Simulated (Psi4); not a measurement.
H3AlOS2 (SMILES [OH][Al]([SH])[SH]), singlet, at a GFN2-xTB geometry (such geometries of metal compounds can be far from the true shape).

Input for Psi4:
```
memory 2 GB

molecule {
0 1
Al    0.35537872   -0.15679662    0.02921968
O     1.79928144   -0.86397662    0.33858318
H     2.66436275   -1.24244340    0.40096787
S    -1.14658004   -0.13190398    1.63986005
H    -0.31321079   -0.77093085    2.44614012
S    -0.10577813    0.74774576   -1.91491233
H    -1.32759622    1.11007478   -1.53479282
}

set {
  basis def2-svp
  freeze_core true
}

energy('ccsd(t)')
print_variables()
```

### Question
What does this run give for the coupled-cluster correlation energy (without the perturbative part), total energy, nuclear repulsion energy, MP2 correlation energy, number of basis functions?

### Answer

- coupled-cluster correlation energy (without the perturbative part) = -0.5444 Eh
- total energy = -1113.9143 Eh
- nuclear repulsion energy = 246.4111 Eh
- MP2 correlation energy = -0.5036 Eh
- number of basis functions = 83
